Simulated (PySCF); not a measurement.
Cl$_{4}$Ti, charge +1, doublet, at a GFN2-xTB geometry (such geometries of metal compounds can be far from the true shape) (the multiplicity is a formal guess).

PySCF was given this input:
```python
from pyscf import gto, scf, dft

mol = gto.M(
    atom='''
Ti    0.000000   -0.000000   -0.000000
Cl    1.697479   -0.536179   -1.161489
Cl    0.616876    0.479738    1.976688
Cl   -0.952381    1.687248   -0.874154
Cl   -1.361974   -1.630807    0.058955
''',
    basis='sto-3g',
    charge=1,
    spin=1,
    verbose=4,
)

mf = dft.UKS(mol)
mf.xc = 'pbe0'
mf.kernel()
```

**Question.** Predict the total energy from PBE0/STO-3G in PySCF.

**Answer.** -2660.7918 Eh

**Question.** Predict the nuclear repulsion energy from PBE0/STO-3G.

**Answer.** 636.8024 Eh

**Question.** What is the computed HOMO energy (PBE0/STO-3G)?

**Answer.** -14.38 eV

**Question.** Estimate the number of basis functions that PBE0/STO-3G returns for this input.

**Answer.** 54

**Question.** What <S^2> does PBE0/STO-3G give?

**Answer.** 0.759

**Question.** Predict the Mulliken (on the basis functions themselves) charges in atom order from PBE0/STO-3G.

**Answer.** Ti1 0.86, Cl2 0.03, Cl3 0.03, Cl4 0.03, Cl5 0.03

These values belong to the state on which the SCF converged, which isn't shown to be the lowest.
